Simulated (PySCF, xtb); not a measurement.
Al2(mu-Cl)2(Cl)4 (Al2Cl6), SMILES [Al]([Cl])([Cl])[Cl].[Cl][Al]([Cl])[Cl] (of the two monomers; the molecule is their bridged dimer), neutral, multiplicity 1.

Harmonic wavenumbers (cm⁻¹) from GFN2-xTB in xtb at its own minimum, in rising order: 17, 54, 71, 101, 103, 106, 128, 140, 154, 173, 216, 293, 300, 303, 447, 475, 635, 645.

Problem. What does B3LYP-D3(BJ)/def2-SVP (PySCF) give at its own minimum? (An estimate is asked for; the answer gives what the named calculation found.)

Solution. 15, 64, 93, 115, 116, 129, 139, 163, 172, 217, 273, 315, 333, 428, 487, 528, 629, 638. Paired by order, the mean absolute difference is 29 cm⁻¹ and the zero-point energies are 6.2 and 6.9 kcal/mol.
